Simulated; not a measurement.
Compare A (`C[Si](C)(O)Cl`) with its isomer B (`CO[SiH2]CCl`).

Calculated with an electronic-structure code (gas phase, PBE0-D4/def2-TZVP geometries, no zero-point term in ΔE). CCSD(T)/CBS adds triple-zeta CCSD(T) − MP2 to the extrapolated MP2 energy (def2 sets, frozen cores). DFT in def2-TZVPP. B3LYP here is the variant with VWN-RPA as its local correlation; programs differ in this. Each species was taken in one conformer, which may not be the lowest.

Q: Which is lower in electronic energy at CCSD(T)/CBS, and by how much? (An estimate is asked.)

A: The calculation gave: A, by 301.4 kJ/mol.

Q: Give E(B) − E(A) in kJ/mol with B3LYP-D4, r2SCAN-D4, B2PLYP, PBE-D4, PBE0-D4, B3LYP, CCSD/def2-TZVPP. (An estimate is asked.)

A: Computed: B3LYP-D4 290.5, r2SCAN-D4 307.7, B2PLYP 295.8, PBE-D4 293.6, PBE0-D4 300.6, B3LYP 288.5, CCSD/def2-TZVPP 296.5. None reverses the order clearly.

Q: Does the order hold for the free energy at 298.15 K (harmonic terms from PBE0-D4)? (Estimate.)

A: The calculation gave: Yes: G(B) − G(A) = +294.9 kJ/mol, for one conformer each.

Largest T1 diagnostic: 0.010.

In def2-TZVPP, CCSD(T) changes the Hartree–Fock value by +10.4 kJ/mol (the triples alone add +0.1 kJ/mol) and MP2 changes it by +24.1 kJ/mol. From BLYP to BHLYP (50 % exact exchange), in def2-TZVPP and without D4, E(B) − E(A) moves by +12.6 kJ/mol.

Wall-clock times of runs on species here (12 atoms): PBE-D4/def2-TZVPP single point (2 runs), 2.6 to 2.7 s each; r2SCAN-D4/def2-TZVPP single point (2 runs), 5.5 s each; PBE0-D4/def2-TZVP relaxation (2 runs), 41 to 43 s each; CCSD(T)/def2-TZVPP single point (2 runs), 3 to 3.3 min each. They ran on 4 threads of Arm Neoverse V2. The hosts were shared, and the program was a development build.
